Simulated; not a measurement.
Two structures of CH7NO2Si, closed shell, reached by relaxing down either side of one saddle point (PBE0-D4/def2-TZVP). Energies are electronic, without zero-point energy. Basis: def2-TZVPP and def2-QZVPP; cores frozen in the correlated methods. Extrapolation: Hartree–Fock as exp(−7.88 √X), correlation as X^−2.97. First:

Si1  (-0.158, 0.249, 0.208)
C2  (1.024, -1.177, 0.112)
N3  (-0.499, 0.740, -1.395)
H4  (0.179, 0.571, -2.120)
O5  (0.490, 1.423, 1.160)
O6  (-1.576, -0.115, 0.971)
H7  (1.192, -1.589, 1.109)
H8  (0.642, -1.976, -0.527)
H9  (1.992, -0.857, -0.281)
H10  (-1.004, 1.595, -1.572)
H11  (-0.050, 1.694, 1.903)
H12  (-2.233, -0.559, 0.434)
(Å)

Second:

```
12
angstrom
Si -0.9615 1.0250 0.1586
C 1.4263 -1.3202 -0.3099
N -1.2214 1.4687 -1.3319
H 0.9387 -0.7741 -1.1198
O 0.0488 1.5538 1.3075
O -1.8242 -0.1748 0.8309
H 2.1065 -0.6547 0.2211
H 0.6773 -1.7102 0.3804
H 1.9886 -2.1526 -0.7326
H -0.7271 2.2126 -1.7980
H 0.0225 1.0948 2.1511
H -2.4744 -0.5683 0.2426
```

Problem. Which bonds change from the first to the second?

Solution. CH₇NO₂Si ([CH3][Si]([NH2])([OH])[OH]) → SiNH₃O₂ ([NH][Si]([OH])[OH]) + CH₄; bonds formed: C2–H4; bonds broken: Si1–C2, N3–H4.

Problem. Give the saddle point's structure and its height above each. (To be estimated.)

Solution. The calculation gives: 326.9 kJ/mol above the first and 111.7 kJ/mol above the second (CCSD(T) at an estimated basis limit (MP2 extrapolated from triple and quadruple zeta, plus CCSD(T) − MP2 in triple zeta)).
```
12
angstrom
Si -0.4182 0.5725 0.1541
C 0.9621 -1.0319 -0.2317
N -0.4471 0.9220 -1.4180
H 0.5079 -0.1778 -1.0879
O 0.3088 1.4724 1.3025
O -1.5876 -0.2321 0.9715
H 1.3697 -0.8458 0.7652
H 0.4024 -1.9642 -0.2422
H 1.8448 -1.1300 -0.8728
H -0.6967 1.7370 -1.9503
H -0.0059 1.3349 2.1990
H -2.2401 -0.6571 0.4108
```

No T1 diagnostic of these runs exceeds 0.014.

Labels in which every atom is bracketed show which atoms are joined, not bond orders.

For scale, one of the runs: CCSD(T)/def2-TZVPP, 264 basis functions, launched by `dft run in.yaml --threads 8 --pin off --events-out ev --progress --plain --max-ram 19148MiB`. Hardware: 8 CPU threads of an Intel Xeon Platinum 8259CL, shared host. Wall time 68 s; peak host memory 6.8 GiB.
